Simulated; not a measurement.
Tc V, 39 electrons, occupied as [Ar] 3d10 4s2 4p4 4d3 4f2 (not the ground configuration). All-electron calculation, Dirac Kohn-Sham, BLYP, spin-unpolarised, spherical densities, point nucleus; open shells are shared between the two j in proportion to 2j + 1. Program: a radial shooting solver on a logarithmic mesh with Libxc functionals.

Spin-orbit splittings of the eigenvalues, e(l+1/2) - e(l-1/2), with zeta = 2 splitting/(2l+1) and mean radii in bohr:

shell  occ.  splitting (eV)  zeta (eV)  <r> j=l-1/2  <r> j=l+1/2
2p        6           118.4      78.92       0.1271       0.1317
3p        6           19.86      13.24       0.4084       0.4189
3d       10           3.830      1.532       0.3956       0.3990
4p        4           3.360      2.240        1.092        1.117
4d        3          0.4606     0.1842        1.342        1.351
4f        2         0.01151   0.003288        2.383        2.385
5p        0          0.6708     0.4472        2.578        2.623
5d        0         0.09332    0.03733        3.329        3.342
5f        0        0.005502   0.001572        5.014        5.017

Cost: the calculation behind this needed 0.16 s of wall time on one thread of Arm Neoverse V2. The host was shared with other jobs.
